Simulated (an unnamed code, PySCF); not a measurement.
Energy difference R1 → P1 + P2, each structure at its B3LYP-D3(BJ)/def2-SVP stationary point, reached from a drawn start (curvature not checked).
R1, H12Si5 (SMILES [SiH3][Si]([SiH3])([SiH3])[SiH3]) (charge 0, multiplicity 1):
```xyz
17

Si    -1.54104     0.08340     1.77154
Si     0.00000     0.00000     0.00001
Si     0.34239    -2.23581    -0.63557
Si     2.03976     0.93876     0.69150
Si    -0.84113     1.21365    -1.82745
H     -2.84425    -0.50988     1.34864
H     -1.02156    -0.68376     2.94236
H     -1.77038     1.49866     2.18824
H      0.87738    -3.02209     0.51540
H      1.32019    -2.30699    -1.76164
H     -0.94532    -2.84818    -1.07830
H      3.03155     0.89374    -0.42363
H      2.58872     0.17862     1.85340
H      1.83995     2.36106     1.09933
H      0.12691     1.17088    -2.96334
H     -2.13859     0.62971    -2.27998
H     -1.06467     2.63823    -1.44039
```
P1: SiH2 (SMILES [SiH2]), charge 0, multiplicity 1.
P2, H10Si4 (SMILES [SiH3][SiH]([SiH3])[SiH3]) (charge 0, multiplicity 1):
```xyz
14

Si    -0.15412    -1.05417     1.94478
Si     0.36939    -0.50703    -0.28128
Si    -1.61993    -0.21165    -1.49946
Si     1.61139     1.48908    -0.32150
H     -0.95560     0.05592     2.54057
H      1.08844    -1.23397     2.75258
H     -0.95763    -2.31090     2.00670
H      1.17336    -1.61062    -0.89338
H     -2.41005     0.89144    -0.87610
H     -1.32443     0.15337    -2.91660
H     -2.44200    -1.45774    -1.48210
H      1.94799     1.87575    -1.72365
H      0.79617     2.57895     0.29272
H      2.87682     1.34168     0.45683
```

P less R. No zero-point or thermal terms.

Cores are frozen in the correlated methods.

Run with the unnamed code with Gaussian orbitals; PySCF for the D3/D4 terms. Each number belongs to the level named beside it.

```json
[
 {"level": "HF/cc-pV(D+d)Z", "reaction energy (kJ/mol)": "219.4"},
 {"level": "HF/cc-pV(T+d)Z", "reaction energy (kJ/mol)": "222.0"},
 {"level": "PBE-D4/def2-TZVPP", "reaction energy (kJ/mol)": "271.1"},
 {"level": "r2SCAN/def2-TZVPP", "reaction energy (kJ/mol)": "276.8"},
 {"level": "r2SCAN-D3(BJ)/def2-TZVPP", "reaction energy (kJ/mol)": "281.2"},
 {"level": "r2SCAN-D4/def2-TZVPP", "reaction energy (kJ/mol)": "280.4"},
 {"level": "B3LYP/def2-TZVPP", "reaction energy (kJ/mol)": "233.3"},
 {"level": "wB97X-V/def2-TZVPP", "reaction energy (kJ/mol)": "___"},
 {"level": "SCS-MP2/cc-pV(T+d)Z", "reaction energy (kJ/mol)": "___"}
]
```

Q: Fill in the missing entries.

A: 
- wB97X-V/def2-TZVPP, reaction energy (kJ/mol): 265.0
- SCS-MP2/cc-pV(T+d)Z, reaction energy (kJ/mol): 253.7
